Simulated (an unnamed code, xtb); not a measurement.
**C5H7BO: 9 structures ranked**

9 gas-phase structures of C5H7BO, from a drawn sample of its isomers (lower ones may exist). Each was relaxed with GFN2-xTB; where two conformers were screened, the lower at r2SCAN-D4/def2-SVP//GFN2-xTB is listed:

A. `B/C(C=O)=C\C=C`, a singlet
B. a singlet given by its coordinates
C. `B/C(C=O)=C/C=C`, a singlet
D. `B/C=C(/C=C)C=O`, a singlet
E. `BC(=C)/C=C/C=O`, a singlet
F. a singlet given by its coordinates
G. `B/C=C/C=C/C=O`, a singlet
H. `B/C(C=C)=C\C=O`, a singlet
I. `B/C=C\C=C\C=O`, a singlet

F (Å):

```yaml
atoms:
  - { symbol: C, position_ang: [-0.9180, -0.9123, 0.5224] }
  - { symbol: C, position_ang: [-1.6914, -1.4233, 1.6225] }
  - { symbol: C, position_ang: [-1.8166, -2.7246, 1.8810] }
  - { symbol: C, position_ang: [-0.8466, 0.4360, 0.2310] }
  - { symbol: C, position_ang: [-0.0238, 0.5993, -0.8859] }
  - { symbol: B, position_ang: [-0.0165, -1.6484, -0.5569] }
  - { symbol: O, position_ang: [0.4675, -0.4580, -1.3793] }
  - { symbol: H, position_ang: [0.9419, -2.1884, -0.1139] }
  - { symbol: H, position_ang: [-0.6075, -2.3680, -1.2912] }
  - { symbol: H, position_ang: [-2.1904, -0.6965, 2.2560] }
  - { symbol: H, position_ang: [-1.3304, -3.4572, 1.2598] }
  - { symbol: H, position_ang: [-2.4032, -3.0905, 2.7070] }
  - { symbol: H, position_ang: [-1.3296, 1.2476, 0.7492] }
  - { symbol: H, position_ang: [0.2187, 1.5503, -1.3516] }
```

Close contacts (Å): C1–C2 1.44, C1–C4 1.38, C1–B6 1.59, C2–C3 1.33, C4–C5 1.40, C5–O7 1.27, B6–O7 1.53, C2–H10 1.09, C3–H11 1.08, C3–H12 1.08, C4–H13 1.08, C5–H14 1.09, B6–H8 1.19, B6–H9 1.19.

B (Å):

| atom | x (Å) | y (Å) | z (Å) |
| --- | --- | --- | --- |
| C | 0.8553 | -1.1832 | 0.8655 |
| C | -0.1075 | -0.7987 | -0.0388 |
| C | -0.0922 | -1.0072 | -1.4767 |
| C | -1.0823 | -0.7244 | -2.3139 |
| C | -1.1284 | -0.1560 | 0.7052 |
| B | 0.3833 | -0.7449 | 2.2945 |
| O | -0.9490 | -0.0839 | 1.9508 |
| H | 0.1636 | -1.6369 | 3.0425 |
| H | 1.0658 | 0.0725 | 2.8157 |
| H | 1.7507 | -1.6973 | 0.5524 |
| H | 0.8232 | -1.4435 | -1.8573 |
| H | -2.0159 | -0.3002 | -1.9857 |
| H | -0.9948 | -0.9151 | -3.3695 |
| H | -2.0329 | 0.2763 | 0.2880 |

Close contacts (Å): C1–C2 1.38, C1–B6 1.57, C2–C3 1.45, C2–C5 1.42, C3–C4 1.33, C5–O7 1.26, B6–O7 1.53, C1–H10 1.08, C3–H11 1.08, C4–H12 1.08, C4–H13 1.08, C5–H14 1.09, B6–H8 1.18, B6–H9 1.19.

Problem. Which do you expect lowest at r2SCAN-D4/def2-SVP//GFN2-xTB, and how would the others follow?

Solution. Calculated order at r2SCAN-D4/def2-SVP//GFN2-xTB: F (0.0), B (5.1), G (28.6), A (29.7), I (30.1), C (30.9), E (33.4), H (34.6), D (35.8) kcal/mol. Less than 1 kcal/mol parts A and I; I and C, so the order within those pairs means little.

Energies above the lowest of each column, in kcal/mol; the last columns are at r2SCAN-D4/def2-SVP geometries and were run for some of them only (a dash: not run or not comparable):

```json
{"structure": "F", "GFN2-xTB": "0.0", "HF/STO-3G": "0.0", "r2SCAN-D4/def2-SVP//GFN2-xTB": "0.0", "r2SCAN-D4/def2-SVP": "0.0", "CCSD(T)/def2-SVP + ΔMP2/def2-TZVPP": "0.0"}
{"structure": "B", "GFN2-xTB": "3.2", "HF/STO-3G": "3.5", "r2SCAN-D4/def2-SVP//GFN2-xTB": "5.1", "r2SCAN-D4/def2-SVP": "5.0", "CCSD(T)/def2-SVP + ΔMP2/def2-TZVPP": "4.2"}
{"structure": "G", "GFN2-xTB": "31.8", "HF/STO-3G": "43.8", "r2SCAN-D4/def2-SVP//GFN2-xTB": "28.6", "r2SCAN-D4/def2-SVP": "–", "CCSD(T)/def2-SVP + ΔMP2/def2-TZVPP": "–"}
{"structure": "A", "GFN2-xTB": "33.3", "HF/STO-3G": "45.6", "r2SCAN-D4/def2-SVP//GFN2-xTB": "29.7", "r2SCAN-D4/def2-SVP": "–", "CCSD(T)/def2-SVP + ΔMP2/def2-TZVPP": "–"}
{"structure": "I", "GFN2-xTB": "33.2", "HF/STO-3G": "46.0", "r2SCAN-D4/def2-SVP//GFN2-xTB": "30.1", "r2SCAN-D4/def2-SVP": "–", "CCSD(T)/def2-SVP + ΔMP2/def2-TZVPP": "–"}
{"structure": "C", "GFN2-xTB": "33.8", "HF/STO-3G": "46.5", "r2SCAN-D4/def2-SVP//GFN2-xTB": "30.9", "r2SCAN-D4/def2-SVP": "–", "CCSD(T)/def2-SVP + ΔMP2/def2-TZVPP": "–"}
{"structure": "E", "GFN2-xTB": "35.6", "HF/STO-3G": "48.0", "r2SCAN-D4/def2-SVP//GFN2-xTB": "33.4", "r2SCAN-D4/def2-SVP": "–", "CCSD(T)/def2-SVP + ΔMP2/def2-TZVPP": "–"}
{"structure": "H", "GFN2-xTB": "33.6", "HF/STO-3G": "61.5", "r2SCAN-D4/def2-SVP//GFN2-xTB": "34.6", "r2SCAN-D4/def2-SVP": "–", "CCSD(T)/def2-SVP + ΔMP2/def2-TZVPP": "–"}
{"structure": "D", "GFN2-xTB": "35.4", "HF/STO-3G": "55.9", "r2SCAN-D4/def2-SVP//GFN2-xTB": "35.8", "r2SCAN-D4/def2-SVP": "–", "CCSD(T)/def2-SVP + ΔMP2/def2-TZVPP": "–"}
```

Every level run on F puts it lowest or level with the lowest. Some further structures that were screened fall inside this span and aren't listed. Flexible structures stand in one conformer each, not always the lowest. Frequencies (GFN2-xTB) were run for B, F alone. Large T1 diagnostics make some coupled-cluster values less sure. ΔMP2 is the change of the MP2 energy from the smaller to the larger basis.

Over these structures GFN2-xTB departs from r2SCAN-D4/def2-SVP//GFN2-xTB by 1.9 kcal/mol on average once a common shift is removed. The r2SCAN-D4/def2-SVP//GFN2-xTB energy: about 4.2 s on a shared host (unnamed code, xtb 6.7.1).

Hardware used for the timed runs behind this: 2 threads of Intel Xeon at 2.5 GHz (Skylake/Cascade Lake). The machines were shared with other jobs. The unnamed code was a development build.
